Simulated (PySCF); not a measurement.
AtH₅ (singlet). Method: PySCF, PBE0, basis At def2-TZVP with ECP60, H def2-TZVP (scalar-relativistic core potentials, no spin–orbit coupling, density fitting).

Harmonic bands of its minimum:

```json
{"ω (cm⁻¹)": "524", "IR (km/mol, summed over degenerate members)": "0.0", "degeneracy": "1"}
{"ω (cm⁻¹)": "604", "IR (km/mol, summed over degenerate members)": "0.1", "degeneracy": "2"}
{"ω (cm⁻¹)": "746", "IR (km/mol, summed over degenerate members)": "0.0", "degeneracy": "1"}
{"ω (cm⁻¹)": "812", "IR (km/mol, summed over degenerate members)": "177", "degeneracy": "1"}
{"ω (cm⁻¹)": "960", "IR (km/mol, summed over degenerate members)": "58.3", "degeneracy": "2"}
{"ω (cm⁻¹)": "1378", "IR (km/mol, summed over degenerate members)": "3530", "degeneracy": "2"}
{"ω (cm⁻¹)": "1528", "IR (km/mol, summed over degenerate members)": "1.4", "degeneracy": "1"}
{"ω (cm⁻¹)": "1562", "IR (km/mol, summed over degenerate members)": "0.0", "degeneracy": "1"}
{"ω (cm⁻¹)": "1981", "IR (km/mol, summed over degenerate members)": "2.2", "degeneracy": "1"}
```

**Question.** The central atom is At. Infer the point group and assign the bands.

**Answer.** C4v. The modes span b2 + 3e + 2b1 + 3a1: 524 b2, 604 e, 746 b1, 812 a1, 960 e, 1378 e, 1528 a1, 1562 b1, 1981 a1. The computed geometry has At–H 1.722 Å, At–H 1.936 Å (×4); H–At–H 81.8° (×4), H–At–H 88.8° (×4), H–At–H 163.5° (×2).

Spin–orbit coupling, left out here, can matter for elements this heavy.

Cost: the PySCF run behind this (6 atoms in its input) took 49 s (wall time) on 2 threads of Arm Neoverse N1. The host was shared with other jobs, which can slow a run.
